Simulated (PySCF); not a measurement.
C3H5GeNO, SMILES C1[O][Ge@H]([CH]=C)[N]=1.

The structure is a stationary point at PBE0-D3(BJ)/def2-SVP. The structure was generated by enumeration; whether it is a known compound was not checked. The values are those of a single conformer.

Two levels are set side by side: PBE/def2-TZVP (PySCF) and ωB97X/def2-TZVP (PySCF). Same geometry, gas phase. Differences are taken from unrounded values.

```json
[
 {"quantity": "orbital gap (eV)", "PBE": "3.72"},
 {"quantity": "highest occupied level (eV)", "PBE": "-6.01"},
 {"quantity": "lowest empty level (eV)", "PBE": "-2.28"},
 {"quantity": "dipole moment (D)", "PBE": "2.60"},
 {"quantity": "mean polarisability (bohr³)", "PBE": "71.1"}
]
```

### Question
These are the PBE values. What does ωB97X give? (Estimate from the structure and the level; the computed values follow.)

### Answer

```json
[
 {"quantity": "orbital gap (eV)", "ωB97X": "10.58", "PBE minus ωB97X": "-6.86"},
 {"quantity": "highest occupied level (eV)", "ωB97X": "-9.81", "PBE minus ωB97X": "3.80"},
 {"quantity": "lowest empty level (eV)", "ωB97X": "0.78", "PBE minus ωB97X": "-3.06"},
 {"quantity": "dipole moment (D)", "ωB97X": "2.72", "PBE minus ωB97X": "-0.12"},
 {"quantity": "mean polarisability (bohr³)", "ωB97X": "67.7", "PBE minus ωB97X": "3.4"}
]
```

Without exact exchange PBE keeps part of each electron's self-repulsion, which lifts occupied levels and narrows the gap. Loosely held outer electrons make PBE densities more polarisable. Differences between two approximate levels are no errors against the true value.

Rough cost on one machine, each run with all the roots and properties that it gave: ωB97X against PBE within a factor of 2.
